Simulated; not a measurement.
A set of 12 reactions (ligand exchange), with CCSD(T)/CBS values in kJ/mol:

```json
{"reaction": "`[SiH3]C([SiH3])S` + `C=C(S)Cl` → `C=C(Cl)S[SiH3]` + `[SiH3]CS`", "ΔE": "-51.5"}
{"reaction": "`CC(C)BO` + `[SiH3]N[SiH3]` → `OBN([SiH3])[SiH3]` + `CCC`", "ΔE": "-118.6"}
{"reaction": "`C[O][Ge][Cl]` + NH₃ → `C[O][Ge][NH2]` + HCl", "ΔE": "67.9"}
{"reaction": "`B[SiH2]N[SiH2]F` + `BN` → `BN[SiH2]F` + `B[SiH2]N`", "ΔE": "17.8"}
{"reaction": "`[NH2][In]([OH])[Br]` + H₂S → `[NH2][In]([OH])[SH]` + HBr", "ΔE": "49.4"}
{"reaction": "`CC1([SiH3])BC1` + `CN[SiH2]F` → `CN([SiH3])[SiH2]F` + `CC1BC1`", "ΔE": "-35.6"}
{"reaction": "`CCB(F)Br` + H₂S → `CCB(S)Br` + H–F", "ΔE": "57.0"}
{"reaction": "`[SiH3][SiH2][TeH]` + `[OH][Ge][OH]` → `[OH][Ge][O][SiH3]` + `[SiH3][TeH]`", "ΔE": "-99.5"}
{"reaction": "`CC(O)(F)BCl` + CH₃NH₂ → `CNBCl` + `CC(O)F`", "ΔE": "-168.2"}
{"reaction": "`C[CH](C)[Mg][OH]` + NH₃ → `C[CH](C)[Mg][NH2]` + H₂O", "ΔE": "66.0"}
{"reaction": "`O[BH][AlH2]` + `C[SeH]` → `C[Se][BH][AlH2]` + H₂O", "ΔE": "12.1"}
{"reaction": "`N=C=CNB[SiH3]` + `C=N` → `C=NB[SiH3]` + `N=C=CN`", "ΔE": "30.7"}
```

Program: an electronic-structure code. Geometries: PBE0-D4/def2-TZVP. ΔE: electronic, gas phase. CCSD(T)/CBS is the MP2 limit (def2-TZVPP, def2-QZVPP) plus CCSD(T) − MP2 in def2-TZVPP, frozen cores. This one scheme is used for every species. DFT in def2-TZVPP. B3LYP here is the variant with VWN-RPA as its local correlation; programs differ in this. def2 core potentials past Kr. For Br, Ge, In, Mg, Se, Te outer-core shells are correlated without core-valence functions, which leaves a few kJ/mol of doubt a bond. Scalar relativity is left out up to krypton. Each species was taken in one conformer, which may not be the lowest.

Task: Give the mean, mean absolute and largest difference (level minus CCSD(T)/CBS, kJ/mol) for: r2SCAN-D4, PBE0-D4, B3LYP-D4, B2PLYP, PBE, PBE0, B3LYP, HF/def2-TZVPP, SCS-MP2/def2-TZVPP, HF/def2-QZVPP, MP2/def2-QZVPP, SCS-MP2/def2-QZVPP, HF/CBS(def2), MP2/CBS(def2). (Estimate.)

Result: Computed: 
```csv
level,mean,mean absolute,largest
r2SCAN-D4,1.0,4.7,-15.3
PBE0-D4,1.5,4.5,16.4
B3LYP-D4,1.5,4.8,13.2
B2PLYP,0.8,5.4,15.4
PBE,2.4,7.4,22.8
PBE0,1.8,5.4,14.7
B3LYP,2.1,7.9,23.1
HF/def2-TZVPP,1.9,15.7,37.9
SCS-MP2/def2-TZVPP,-0.8,4.2,-14.5
HF/def2-QZVPP,1.8,16.1,39.0
MP2/def2-QZVPP,-2.1,2.6,-7.7
SCS-MP2/def2-QZVPP,-1.0,3.5,-13.2
HF/CBS(def2),1.8,16.1,39.1
MP2/CBS(def2),-2.1,3.0,-10.3
```

The largest T1 diagnostic in the set is 0.017, for `C=NB[SiH3]` (customary mark 0.02).

CCSD(T)/CBS is a level of theory with its own doubt, and the functionals carry their triple-zeta basis error, so these figures describe this set and don't rank the functionals.

Wall-clock times of runs on species here (2 to 14 atoms): PBE0-D4/def2-TZVPP single point (45 runs), 0.15 to 10 s each on 2 to 4 threads; r2SCAN-D4/def2-TZVPP single point (45 runs), 0.45 to 15 s each on 2 to 4 threads; PBE0-D4/def2-TZVP relaxation (45 runs), 0.6 s to 1.8 min each on 2 to 4 threads, plus one NVIDIA H100 GPU for one of the runs; PBE0-D4/def2-TZVP vibrational analysis (37 runs), 0.8 s to 4 min each on 2 to 4 threads, plus one NVIDIA H100 GPU for one of the runs. They ran on various AMD EPYC, Arm Neoverse and Intel Xeon processors (where recorded). Some hosts and some GPUs were shared with other jobs. The program was a development build.
